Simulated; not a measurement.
**Nudged elastic band run: CH4BFO2**

Input:

```yaml
crystal:
  periodic: [false, false, false]
  atoms:
    - { symbol: B, position_ang: [-0.020447, 0.637751, -0.846752] }
    - { symbol: C, position_ang: [0.435568, 0.000316, 0.488279] }
    - { symbol: O, position_ang: [0.338763, -1.017237, -0.602001] }
    - { symbol: O, position_ang: [-0.386384, -0.333231, 1.509707] }
    - { symbol: F, position_ang: [1.699556, -0.007307, 0.902906] }
    - { symbol: H, position_ang: [-1.206685, 0.798447, -1.00179] }
    - { symbol: H, position_ang: [0.787308, 1.121954, -1.588358] }
    - { symbol: H, position_ang: [-0.450913, -1.553391, -0.426479] }
    - { symbol: H, position_ang: [-1.108266, 0.306097, 1.547489] }
basis:
  gaussian: { orbitals: def2-SVP }
hamiltonian:
  xc: cam_b3lyp
  dispersion: d4
neb:
  order_check: false
  images: 7
  f_tol: 0.05
  max_iterations: 60
  final_atoms:
    - { symbol: B, position_ang: [-0.06545037, 0.87390249, -0.93064887] }
    - { symbol: C, position_ang: [-0.01309555, -0.11677999, 0.29650788] }
    - { symbol: O, position_ang: [-0.02013227, -1.46998509, 0.07984982] }
    - { symbol: O, position_ang: [-0.86102866, 0.1633165, 1.30657321] }
    - { symbol: F, position_ang: [1.32278439, 0.24872149, 0.66856647] }
    - { symbol: H, position_ang: [-0.46452954, 1.99409701, -0.77919519] }
    - { symbol: H, position_ang: [0.39227393, 0.49921921, -1.97926725] }
    - { symbol: H, position_ang: [0.59578814, -1.68219339, -0.63327727] }
    - { symbol: H, position_ang: [-0.79811005, -0.55689923, 1.95389221] }
  initial_path:
    images:
      - { positions_ang: [[-0.020447, 0.637751, -0.846752], [0.435568, 0.000316, 0.488279], [0.338763, -1.017237, -0.602001], [-0.386384, -0.333231, 1.509707], [1.699556, -0.007307, 0.902906], [-1.206685, 0.798447, -1.00179], [0.787308, 1.121954, -1.588358], [-0.450913, -1.553391, -0.426479], [-1.108266, 0.306097, 1.547489]] }
      - { positions_ang: [[-0.01974228, 0.63685682, -0.83821818], [0.43642427, -0.04990024, 0.46981818], [0.38963813, -1.15086696, -0.44108276], [-0.37622427, -0.2608423, 1.5104547], [1.69730639, 0.06217078, 0.86693387], [-1.17230371, 0.92793685, -0.9396563], [0.7359919, 1.01622793, -1.64806579], [-0.44718997, -1.35155422, -0.48556097], [-1.15540045, 0.12337033, 1.48837825]] }
      - { positions_ang: [[-0.01903756, 0.63596265, -0.82968435], [0.43728055, -0.10011648, 0.45135736], [0.44051325, -1.28449691, -0.28016452], [-0.36606454, -0.1884536, 1.51120239], [1.69505677, 0.13164857, 0.83096175], [-1.13792242, 1.05742669, -0.8775226], [0.6846758, 0.91050186, -1.70777359], [-0.44346694, -1.14971743, -0.54464293], [-1.2025349, -0.05935634, 1.42926749]] }
      - { positions_ang: [[-0.01833284, 0.63506847, -0.82115053], [0.43813682, -0.15033272, 0.43289654], [0.49138838, -1.41812687, -0.11924629], [-0.35590481, -0.1160649, 1.51195009], [1.69280716, 0.20112635, 0.79498962], [-1.10354114, 1.18691654, -0.81538889], [0.63335969, 0.80477578, -1.76748138], [-0.43974392, -0.94788065, -0.6037249], [-1.24966934, -0.24208301, 1.37015674]] }
      - { positions_ang: [[-0.01762813, 0.63417429, -0.81261671], [0.43899309, -0.20054896, 0.41443572], [0.5422635, -1.55175682, 0.04167195], [-0.34574507, -0.04367621, 1.51269779], [1.69055754, 0.27060413, 0.7590175], [-1.06915985, 1.31640639, -0.75325519], [0.58204359, 0.69904971, -1.82718918], [-0.43602089, -0.74604386, -0.66280687], [-1.29680379, -0.42480967, 1.31104599]] }
      - { positions_ang: [[-0.02958369, 0.69410634, -0.84212475], [0.32597093, -0.17960672, 0.38495376], [0.40166456, -1.53131389, 0.05121642], [-0.47456597, 0.00807197, 1.46116664], [1.59861425, 0.26513347, 0.73640474], [-0.91800227, 1.48582904, -0.75974019], [0.53460118, 0.64909209, -1.8652087], [-0.17806863, -0.98008124, -0.65542447], [-1.17213036, -0.45783206, 1.47175754]] }
      - { positions_ang: [[-0.04153925, 0.75403839, -0.87163279], [0.21294877, -0.15866448, 0.3554718], [0.26106562, -1.51087096, 0.06076088], [-0.60338687, 0.05982015, 1.4096355], [1.50667096, 0.25966281, 0.71379199], [-0.7668447, 1.6552517, -0.76622519], [0.48715876, 0.59913446, -1.90322821], [0.07988362, -1.21411863, -0.64804207], [-1.04745692, -0.49085445, 1.6324691]] }
      - { positions_ang: [[-0.05349481, 0.81397044, -0.90114083], [0.09992661, -0.13772223, 0.32598984], [0.12046667, -1.49042802, 0.07030535], [-0.73220776, 0.11156832, 1.35810435], [1.41472768, 0.25419215, 0.69117923], [-0.61568712, 1.82467435, -0.77271019], [0.43971634, 0.54917684, -1.94124773], [0.33783588, -1.44815601, -0.64065967], [-0.92278349, -0.52387684, 1.79318065]] }
      - { positions_ang: [[-0.06545037, 0.87390249, -0.93064887], [-0.01309555, -0.11677999, 0.29650788], [-0.02013227, -1.46998509, 0.07984982], [-0.86102866, 0.1633165, 1.30657321], [1.32278439, 0.24872149, 0.66856647], [-0.46452954, 1.99409701, -0.77919519], [0.39227393, 0.49921921, -1.97926725], [0.59578814, -1.68219339, -0.63327727], [-0.79811005, -0.55689923, 1.95389221]] }
```

Run as:

```bash
$ dft run input.yaml --threads 2 --pin off --max-ram 3072MiB --backend cpu --events-out ev --progress --plain --runs-dir out
```

Output, in part (warnings, iteration lines, the closing report on the highest movable image, with atoms numbered from 0):

```
NEB end point (image 0): max|allowed force component| = 1.936e-2 eV/Å (the criterion of neb.relax_end_points is 1.000e-2)
NEB end point (image 8): max|allowed force component| = 1.601e-2 eV/Å (the criterion of neb.relax_end_points is 1.000e-2)
NEB iter   1: max|band force component| = 2.527e1 eV/Å  barrier→ = 4.8252 eV  barrier← = 4.8521 eV  Δτ_max = 0.2000 Å  (252 SCF iters)
NEB iter   2: max|band force component| = 5.379e0 eV/Å  barrier→ = 2.7239 eV  barrier← = 2.7508 eV  Δτ_max = 0.1990 Å  (242 SCF iters)
NEB iter   3: max|band force component| = 4.918e0 eV/Å  barrier→ = 1.5454 eV  barrier← = 1.5724 eV  Δτ_max = 0.1998 Å  (235 SCF iters)
NEB iter   4: max|band force component| = 6.580e0 eV/Å  barrier→ = 1.1423 eV  barrier← = 1.1692 eV  Δτ_max = 0.0997 Å  (239 SCF iters)
NEB iter   5: max|band force component| = 1.183e0 eV/Å  barrier→ = 0.6698 eV  barrier← = 0.6967 eV  Δτ_max = 0.1985 Å  (225 SCF iters)
NEB iter   6: max|band force component| = 6.547e-1 eV/Å  barrier→ = 0.4657 eV  barrier← = 0.4926 eV  Δτ_max = 0.1643 Å  (223 SCF iters)
NEB iter   7: max|band force component| = 5.531e-1 eV/Å  barrier→ = 0.3961 eV  barrier← = 0.4230 eV  Δτ_max = 0.2000 Å  (226 SCF iters)
NEB iter   8: max|band force component| = 5.874e-1 eV/Å  barrier→ = 0.3376 eV  barrier← = 0.3645 eV  Δτ_max = 0.0995 Å  (239 SCF iters)
NEB iter   9: max|band force component| = 4.735e-1 eV/Å  barrier→ = 0.3260 eV  barrier← = 0.3529 eV  CI = image 2  Δτ_max = 0.0998 Å  (225 SCF iters)
NEB iter  10: max|band force component| = 4.879e-1 eV/Å  barrier→ = 0.3149 eV  barrier← = 0.3418 eV  CI = image 2  Δτ_max = 0.0500 Å  (222 SCF iters)
NEB iter  11: max|band force component| = 2.511e-1 eV/Å  barrier→ = 0.3103 eV  barrier← = 0.3372 eV  CI = image 2  Δτ_max = 0.0501 Å  (223 SCF iters)
NEB iter  12: max|band force component| = 3.652e-1 eV/Å  barrier→ = 0.3072 eV  barrier← = 0.3341 eV  CI = image 2  Δτ_max = 0.0251 Å  (223 SCF iters)
NEB iter  13: max|band force component| = 1.421e-1 eV/Å  barrier→ = 0.3052 eV  barrier← = 0.3321 eV  CI = image 2  Δτ_max = 0.0500 Å  (223 SCF iters)
NEB iter  14: max|band force component| = 1.453e-1 eV/Å  barrier→ = 0.3042 eV  barrier← = 0.3311 eV  CI = image 2  Δτ_max = 0.0500 Å  (218 SCF iters)
NEB iter  15: max|band force component| = 1.456e-1 eV/Å  barrier→ = 0.3038 eV  barrier← = 0.3307 eV  CI = image 2  Δτ_max = 0.0500 Å  (217 SCF iters)
NEB iter  16: max|band force component| = 1.572e-1 eV/Å  barrier→ = 0.3035 eV  barrier← = 0.3304 eV  CI = image 2  Δτ_max = 0.0500 Å  (217 SCF iters)
NEB iter  17: max|band force component| = 1.447e-1 eV/Å  barrier→ = 0.3034 eV  barrier← = 0.3303 eV  CI = image 2  Δτ_max = 0.0500 Å  (213 SCF iters)
NEB iter  18: max|band force component| = 1.711e-1 eV/Å  barrier→ = 0.3034 eV  barrier← = 0.3303 eV  CI = image 2  Δτ_max = 0.0500 Å  (202 SCF iters)
NEB iter  19: max|band force component| = 1.122e-1 eV/Å  barrier→ = 0.3034 eV  barrier← = 0.3303 eV  CI = image 2  Δτ_max = 0.0501 Å  (208 SCF iters)
NEB iter  20: max|band force component| = 1.824e-1 eV/Å  barrier→ = 0.3034 eV  barrier← = 0.3303 eV  CI = image 2  Δτ_max = 0.0250 Å  (210 SCF iters)
NEB iter  21: max|band force component| = 1.208e-1 eV/Å  barrier→ = 0.3034 eV  barrier← = 0.3303 eV  CI = image 2  Δτ_max = 0.0501 Å  (199 SCF iters)
NEB iter  22: max|band force component| = 1.385e-1 eV/Å  barrier→ = 0.3034 eV  barrier← = 0.3303 eV  CI = image 2  Δτ_max = 0.1000 Å  (194 SCF iters)
NEB iter  23: max|band force component| = 1.442e-1 eV/Å  barrier→ = 0.3034 eV  barrier← = 0.3303 eV  CI = image 2  Δτ_max = 0.0615 Å  (197 SCF iters)
NEB iter  24: max|band force component| = 1.394e-1 eV/Å  barrier→ = 0.3034 eV  barrier← = 0.3303 eV  CI = image 2  Δτ_max = 0.0997 Å  (183 SCF iters)
NEB iter  25: max|band force component| = 1.295e-1 eV/Å  barrier→ = 0.3034 eV  barrier← = 0.3303 eV  CI = image 2  Δτ_max = 0.0998 Å  (196 SCF iters)
NEB iter  26: max|band force component| = 8.395e-2 eV/Å  barrier→ = 0.3034 eV  barrier← = 0.3303 eV  CI = image 2  Δτ_max = 0.0623 Å  (187 SCF iters)
NEB iter  27: max|band force component| = 1.345e-1 eV/Å  barrier→ = 0.3034 eV  barrier← = 0.3303 eV  CI = image 2  Δτ_max = 0.0311 Å  (197 SCF iters)
NEB iter  28: max|band force component| = 2.310e-2 eV/Å  barrier→ = 0.3034 eV  barrier← = 0.3303 eV  CI = image 2  Δτ_max = 0.0000 Å  (380 SCF iters)
Total energy: -8578.85883896 eV, -315.2672473723 hartree
Atom 0 at     0.001242     0.822919    -0.810780 Å, force    -0.000001    -0.000001    -0.000001 eV/Å
Atom 1 at     0.453985    -0.187269     0.317879 Å, force     0.000005     0.000005     0.000008 eV/Å
Atom 2 at     0.295202    -1.500202    -0.121839 Å, force     0.000008    -0.000019     0.000003 eV/Å
Atom 3 at    -0.226446     0.082438     1.503896 Å, force     0.000002    -0.000010    -0.000014 eV/Å
Atom 4 at     1.759573    -0.084840     0.637085 Å, force    -0.000008     0.000002    -0.000001 eV/Å
Atom 5 at    -1.160767     0.773018    -1.135127 Å, force    -0.000003    -0.000003    -0.000002 eV/Å
Atom 6 at     0.756237     1.600191    -1.325111 Å, force     0.000001     0.000004     0.000000 eV/Å
Atom 7 at    -0.613761    -1.630497    -0.418804 Å, force    -0.000004     0.000012    -0.000004 eV/Å
Atom 8 at    -1.176764     0.077642     1.335802 Å, force    -0.000001     0.000009     0.000010 eV/Å
Dipole moment:    -0.753632     0.071975    -0.311876 e Å
```

The forces met the threshold. The profile has 2 maxima (images 2, 5) with wells between them (image 4): this band takes more than one step, which may be the mechanism or a detour left from its start path. A vibrational analysis at the climbing image gives one clearly imaginary mode, 255i cm⁻¹: a first-order saddle point. The orbitals stay closed-shell, which can raise the energy where a bond breaks towards radicals; this wasn't checked here.

Final band (atoms are numbered from 1 in the order of the input):

```json
{"image": "0", "path coordinate (Å)": "0.00", "energy (kcal/mol)": "0.0", "B1–O3 (Å)": "1.71"}
{"image": "1", "path coordinate (Å)": "0.62", "energy (kcal/mol)": "3.9", "B1–O3 (Å)": "2.16"}
{"image": "2", "path coordinate (Å)": "1.23", "energy (kcal/mol)": "7.0", "B1–O3 (Å)": "2.44"}
{"image": "3", "path coordinate (Å)": "2.11", "energy (kcal/mol)": "1.5", "B1–O3 (Å)": "2.57"}
{"image": "4", "path coordinate (Å)": "2.99", "energy (kcal/mol)": "1.5", "B1–O3 (Å)": "2.56"}
{"image": "5", "path coordinate (Å)": "3.87", "energy (kcal/mol)": "1.8", "B1–O3 (Å)": "2.52"}
{"image": "6", "path coordinate (Å)": "4.75", "energy (kcal/mol)": "0.2", "B1–O3 (Å)": "2.33"}
{"image": "7", "path coordinate (Å)": "5.63", "energy (kcal/mol)": "-0.3", "B1–O3 (Å)": "2.40"}
{"image": "8", "path coordinate (Å)": "6.50", "energy (kcal/mol)": "-0.6", "B1–O3 (Å)": "2.55"}
```

Time of the run: 4.5 min on 2 threads of AMD EPYC 7R13 Processor (Zen 3), with other jobs on the host, peak memory 0.22 GiB.
